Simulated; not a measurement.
The numbers below are computed, except where a source is named.
Species: Bk+. Configuration: [Rn] 5f9 7s1.

Level of theory: scalar-relativistic Kohn-Sham, Slater X-alpha with alpha = 0.68, spin-polarised, spherical densities, finite nucleus; open shells are filled with parallel spins first (spin-orbit coupling, left out, can overturn this in heavy ions); Fermi nuclear charge, rms radius 5.82 fm (estimated from 0.836 A^(1/3) + 0.57 fm) (a radial shooting solver on a logarithmic mesh with Libxc functionals).

Energy parts (eV):
total: -871637.80
kinetic: 1048120.70
electron-nucleus: -2227690.21
Hartree: 321647.43
exchange: -13715.72

Orbitals (lengths in bohr, moments of r in powers of bohr; r(90%) holds 90 % of the orbital's charge):
1s up: occ. 1; eigenvalue (eV) -131988.9; r(90%) 0.0235
1s down: occ. 1; eigenvalue (eV) -131988.9; r(90%) 0.0235
2s up: occ. 1; eigenvalue (eV) -25201.90; r(90%) 0.0828
2s down: occ. 1; eigenvalue (eV) -25201.86; r(90%) 0.0828
2p up: occ. 3; eigenvalue (eV) -20547.36; r(90%) 0.0819
2p down: occ. 3; eigenvalue (eV) -20547.32; r(90%) 0.0819
3s up: occ. 1; eigenvalue (eV) -6474.443; r(90%) 0.201
3s down: occ. 1; eigenvalue (eV) -6473.835; r(90%) 0.201
3p up: occ. 3; eigenvalue (eV) -5198.031; r(90%) 0.212
3p down: occ. 3; eigenvalue (eV) -5197.397; r(90%) 0.212
3d up: occ. 5; eigenvalue (eV) -4175.391; r(90%) 0.200
3d down: occ. 5; eigenvalue (eV) -4174.876; r(90%) 0.200
4s up: occ. 1; eigenvalue (eV) -1702.294; r(90%) 0.420
4s down: occ. 1; eigenvalue (eV) -1701.836; r(90%) 0.420
4p up: occ. 3; eigenvalue (eV) -1285.976; r(90%) 0.460
4p down: occ. 3; eigenvalue (eV) -1285.547; r(90%) 0.460
4d up: occ. 5; eigenvalue (eV) -897.1586; r(90%) 0.487
4d down: occ. 5; eigenvalue (eV) -896.6842; r(90%) 0.487
4f up: occ. 7; eigenvalue (eV) -496.2552; r(90%) 0.495
4f down: occ. 7; eigenvalue (eV) -495.5980; r(90%) 0.494
5s up: occ. 1; eigenvalue (eV) -391.0986; r(90%) 0.848
5s down: occ. 1; eigenvalue (eV) -389.0002; r(90%) 0.846
5p up: occ. 3; eigenvalue (eV) -258.7706; r(90%) 0.966
5p down: occ. 3; eigenvalue (eV) -256.1397; r(90%) 0.964
5d up: occ. 5; eigenvalue (eV) -128.0228; r(90%) 1.15
5d down: occ. 5; eigenvalue (eV) -124.9350; r(90%) 1.15
5f up: occ. 7; eigenvalue (eV) -10.3532; r(90%) 2.00
5f down: occ. 2; eigenvalue (eV) -7.2555; r(90%) 2.08
6s up: occ. 1; eigenvalue (eV) -61.1476; r(90%) 1.89
6s down: occ. 1; eigenvalue (eV) -58.1334; r(90%) 1.90
6p up: occ. 3; eigenvalue (eV) -30.3241; r(90%) 2.44
6p down: occ. 3; eigenvalue (eV) -27.9193; r(90%) 2.47
7s up: occ. 1; eigenvalue (eV) -9.3408; r(90%) 5.21
7s down: occ. 0; eigenvalue (eV) -7.4220; r(90%) 5.39

The highest occupied level is 5f down at -7.256 eV. The configuration is held as typed, so some empty levels lie below it. The spin density at the nucleus is 229.0 e/bohr^3 (1s 0.8, 2s -3.3, 3s -15.3, 4s 10.7, 5s -64.7, 6s 47.0, 7s 253.6). The electron density at the nucleus is 1.05e+07 e/bohr^3 (large components only). For comparison, the ionisation energy in NIST's Atomic Spectra Database is 11.9 eV (semi-empirical). In exact Kohn-Sham theory the highest level is minus the ionisation energy, but local and semilocal functionals leave it too shallow, through self-interaction and a potential that decays too fast; potentials with the right tail come closer. Spin moment in Bohr magnetons: 6. The density falls to 0.001 e/bohr^3 at r = 4.45 bohr.

Run time: the calculation behind this needed 0.44 s of wall time on one thread (processor not recorded).
